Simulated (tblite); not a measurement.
Compound: C₈H₁₃OP.
SMILES with atom numbers: `[CH2:1]=[CH:2][CH2:3][P:4]1[CH2:5][CH2:6][C:7](=[O:8])[CH2:9][CH2:10]1` (hydrogens: H11, H12 on C1; H13 on C2; H14, H15 on C3; H16, H17 on C5; H18, H19 on C6; H20, H21 on C9; H22, H23 on C10)

Computed with GFN2-xTB (tblite), gas phase: L-BFGS steps from a force-field or distance-geometry start until the largest atomic force falls under 0.01 eV/Å.

Step 4: E = -824.5593 eV
```
atom  x, y, z in Å  |  force x, y, z in eV/Å
C1      3.4861    0.7772    0.3805   -0.033  -0.139  -0.030
C2      2.8462   -0.0972   -0.3703   -0.033  -0.048   0.118
C3      1.7383   -0.9735    0.1020   -0.048   0.012  -0.033
P4      0.2374   -0.3998   -0.8653    0.166   0.067   0.037
C5     -0.2061    1.1014    0.1501   -0.051  -0.043  -0.055
C6     -1.6545    1.5000   -0.1441   -0.047   0.041   0.017
C7     -2.6297    0.4108    0.2470   -0.163   0.045   0.249
O8     -3.5162    0.6100    1.0424    0.070  -0.004  -0.079
C9     -2.4362   -0.9415   -0.4000   -0.026  -0.084  -0.011
C10    -1.0430   -1.5092   -0.1240   -0.073  -0.031   0.031
H11     3.2707    0.8831    1.4261    0.008   0.047   0.169
H12     4.2629    1.3880   -0.0263    0.185   0.224  -0.022
H13     3.0648   -0.1726   -1.4252    0.077  -0.067  -0.074
H14     1.5852   -0.9124    1.1869   -0.027   0.098  -0.165
H15     1.9476   -2.0181   -0.1565   -0.110   0.080  -0.089
H16    -0.0937    0.9059    1.2216    0.038  -0.089  -0.043
H17     0.4632    1.9273   -0.1114   -0.016  -0.088  -0.036
H18    -1.9090    2.4031    0.4191   -0.026  -0.030  -0.016
H19    -1.7904    1.7191   -1.2075    0.095  -0.082  -0.009
H20    -3.1898   -1.6289   -0.0062   -0.062   0.064  -0.002
H21    -2.6040   -0.8331   -1.4754    0.106  -0.003  -0.010
H22    -0.9425   -2.4993   -0.5792   -0.055   0.025   0.011
H23    -0.8922   -1.6133    0.9538    0.024   0.006   0.040
```

Step 5: E = -824.5651 eV
```
atom  x, y, z in Å  |  force x, y, z in eV/Å
C1      3.4872    0.7781    0.3812    0.018  -0.122  -0.031
C2      2.8521   -0.1029   -0.3671   -0.045   0.070   0.049
C3      1.7388   -0.9714    0.1000   -0.070  -0.007  -0.022
P4      0.2367   -0.3995   -0.8686    0.141   0.050   0.070
C5     -0.2074    1.0992    0.1484   -0.040  -0.014  -0.014
C6     -1.6556    1.5002   -0.1431   -0.042  -0.007   0.013
C7     -2.6330    0.4122    0.2491    0.009  -0.031   0.100
O8     -3.5171    0.6098    1.0436   -0.066   0.035   0.040
C9     -2.4375   -0.9419   -0.3988   -0.022  -0.024   0.003
C10    -1.0453   -1.5091   -0.1233   -0.007  -0.015   0.036
H11     3.2718    0.8840    1.4279    0.013   0.045   0.133
H12     4.2652    1.3925   -0.0250    0.115   0.156   0.006
H13     3.0639   -0.1745   -1.4243    0.108  -0.070  -0.057
H14     1.5846   -0.9087    1.1833   -0.041   0.084  -0.124
H15     1.9439   -2.0150   -0.1601   -0.103   0.031  -0.082
H16    -0.0927    0.9038    1.2200    0.035  -0.096  -0.051
H17     0.4630    1.9245   -0.1123   -0.021  -0.080  -0.040
H18    -1.9105    2.4027    0.4192   -0.018  -0.005  -0.014
H19    -1.7863    1.7153   -1.2071    0.063  -0.061  -0.026
H20    -3.1924   -1.6274   -0.0061   -0.068   0.046  -0.004
H21    -2.5989   -0.8335   -1.4745    0.076   0.003  -0.028
H22    -0.9435   -2.4982   -0.5787   -0.062   0.003   0.004
H23    -0.8919   -1.6134    0.9540    0.025   0.010   0.040
```

Step 6: E = -824.5716 eV
```
atom  x, y, z in Å  |  force x, y, z in eV/Å
C1      3.4901    0.7779    0.3820    0.106  -0.016   0.058
C2      2.8592   -0.1084   -0.3633   -0.076   0.145  -0.080
C3      1.7378   -0.9690    0.0969   -0.031   0.013  -0.035
P4      0.2380   -0.3984   -0.8715    0.030   0.009   0.068
C5     -0.2098    1.0962    0.1462   -0.017   0.011   0.032
C6     -1.6577    1.4998   -0.1416   -0.022  -0.054   0.009
C7     -2.6365    0.4130    0.2533    0.100  -0.073  -0.021
O8     -3.5201    0.6104    1.0465   -0.117   0.047   0.094
C9     -2.4395   -0.9421   -0.3971   -0.005   0.038   0.023
C10    -1.0478   -1.5088   -0.1218    0.068   0.013   0.028
H11     3.2736    0.8859    1.4325    0.035   0.027   0.002
H12     4.2695    1.4007   -0.0226   -0.010   0.026   0.056
H13     3.0649   -0.1784   -1.4234    0.136  -0.064  -0.008
H14     1.5830   -0.9022    1.1765   -0.062   0.056  -0.022
H15     1.9369   -2.0107   -0.1667   -0.084  -0.042  -0.068
H16    -0.0906    0.8991    1.2168    0.028  -0.096  -0.036
H17     0.4623    1.9194   -0.1143   -0.019  -0.046  -0.042
H18    -1.9128    2.4025    0.4192   -0.007   0.015  -0.020
H19    -1.7798    1.7090   -1.2072    0.012  -0.039  -0.032
H20    -3.1974   -1.6246   -0.0060   -0.060   0.024  -0.016
H21    -2.5908   -0.8339   -1.4739    0.033   0.014  -0.026
H22    -0.9460   -2.4969   -0.5779   -0.063  -0.019   0.001
H23    -0.8911   -1.6134    0.9551    0.025   0.014   0.035
```

**Question.** Estimate the geometry and energy of step 7. (The exact step hangs on the optimiser's Hessian estimate; all steps are aligned on step 6, rigid shifts and turns removed.)

**Answer.** E = -824.5753 eV, largest force 0.206 eV/Å
```
atom  x, y, z in Å  |  force x, y, z in eV/Å
C1      3.4935    0.7772    0.3834    0.113   0.024   0.066
C2      2.8619   -0.1090   -0.3623   -0.062   0.161  -0.112
C3      1.7368   -0.9673    0.0943    0.012   0.026  -0.032
P4      0.2394   -0.3976   -0.8720   -0.058  -0.012   0.029
C5     -0.2115    1.0945    0.1455   -0.002   0.008   0.041
C6     -1.6594    1.4988   -0.1406   -0.004  -0.057   0.004
C7     -2.6381    0.4125    0.2565    0.081  -0.055  -0.050
O8     -3.5227    0.6113    1.0487   -0.083   0.031   0.074
C9     -2.4407   -0.9418   -0.3957    0.013   0.046   0.026
C10    -1.0482   -1.5085   -0.1204    0.070   0.017   0.023
H11     3.2753    0.8875    1.4352    0.042   0.014  -0.055
H12     4.2719    1.4060   -0.0203   -0.063  -0.043   0.077
H13     3.0680   -0.1818   -1.4232    0.141  -0.047   0.021
H14     1.5809   -0.8974    1.1722   -0.065   0.033   0.027
H15     1.9313   -2.0088   -0.1717   -0.067  -0.055  -0.052
H16    -0.0889    0.8945    1.2144    0.023  -0.087  -0.008
H17     0.4615    1.9156   -0.1162   -0.013  -0.014  -0.038
H18    -1.9143    2.4025    0.4187   -0.001   0.013  -0.030
H19    -1.7757    1.7047   -1.2077   -0.019  -0.033  -0.017
H20    -3.2014   -1.6225   -0.0063   -0.040   0.014  -0.027
H21    -2.5856   -0.8339   -1.4739    0.011   0.023  -0.003
H22    -0.9487   -2.4964   -0.5774   -0.055  -0.019   0.007
H23    -0.8901   -1.6131    0.9564    0.024   0.013   0.028
```

The energy changes by -0.0037 eV. The first-order estimate −F·Δx gives -0.0048 eV and the mean of the old and new forces, exact on a quadratic surface, -0.0036 eV. The step makes an angle of 57° with the force vector and moves no atom by more than 0.008 Å.

The cost below is that of the whole relaxation. The run took 1.2 s on an Arm Neoverse N1 with one thread, no GPU, on a shared host.
